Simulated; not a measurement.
Reactions of H7NSeSi2, SMILES `N[SiH]([SiH3])[SeH]`.

Computed with an electronic-structure code on PBE0-D4/def2-TZVP structures; ΔE is electronic, products minus reactants. CCSD(T)/CBS adds triple-zeta CCSD(T) − MP2 to the extrapolated MP2 energy (def2 sets, frozen cores). This one scheme is used for every species. Functionals use def2-TZVPP. def2 core potentials past Kr. For Br, In, Se outer-core shells are correlated without core-valence functions, which leaves a few kJ/mol of doubt a bond. Scalar relativity is left out up to krypton. One conformer a species, not always the lowest.

| reaction | HF/CBS(def2) (kJ/mol) | ωB97M-V (kJ/mol) | CCSD(T)/CBS(def2) (kJ/mol) |
| --- | --- | --- | --- |
| `N[SiH]([SiH3])[SeH]` + `[SH][AlH][SH]` → `[SiH3][S][AlH][SH]` + `N[SiH2][SeH]` | -71 | -68 | -66 |
| `N[SiH]([SiH3])[SeH]` + `COB(O)S` → `COB(S)O[SiH3]` + `N[SiH2][SeH]` | -120 | -93 | -91 |
| `N[SiH]([SiH3])[SeH]` + `NBO` → `NB(O)[SeH]` + `N[SiH2][SiH3]` | 29 | 32 | 33 |
| `N[SiH]([SiH3])[SeH]` + `[AlH2][CH2]Cl` → `Cl[CH2][AlH][SeH]` + `N[SiH2][SiH3]` | -63 | -63 | -65 |
| `N[SiH]([SiH3])[SeH]` + H₂Se → `[SeH][SeH]` + `N[SiH2][SiH3]` | 61 | 70 | 74 |
| `N[SiH]([SiH3])[SeH]` + HBr → `N[SiH]([SiH3])Br` + H₂Se | -51 | -45 | -42 |
| `N[SiH]([SiH3])[SeH]` + `B1CO1` → `[SeH]C1BO1` + `N[SiH2][SiH3]` | 113 | 109 | 110 |
| `N[SiH]([SiH3])[SeH]` + `F[SiH2]N[SiH3]` → `F[SiH2]N([SiH3])[SiH3]` + `N[SiH2][SeH]` | -69 | -61 | -58 |
| `N[SiH]([SiH3])[SeH]` + `C=C[Si](N)(O)Cl` → `C=C[Si](N)(Cl)O[SiH3]` + `N[SiH2][SeH]` | -143 | -115 | -112 |
| `N[SiH]([SiH3])[SeH]` + `[CH3][In]([OH])[F]` → `[CH3][In]([F])[O][SiH3]` + `N[SiH2][SeH]` | -147 | -113 | -111 |

Largest T1 diagnostic: 0.016, for `B1CO1`.

Wall times of runs on species here (2 to 15 atoms): PBE0-D4/def2-TZVPP single point (23 runs), 0.5 to 9.5 s each on 2 to 4 threads, plus one NVIDIA H100 GPU for 3 of the runs; PBE0-D4/def2-TZVP vibrational analysis (17 runs), 3.5 s to 3.9 min each on 2 to 4 threads, plus one NVIDIA H100 GPU for 2 of the runs. They ran on various AMD EPYC, Arm Neoverse and Intel Xeon processors (where recorded). Some hosts and some GPUs were shared, so the times are rough. The program was a development build.
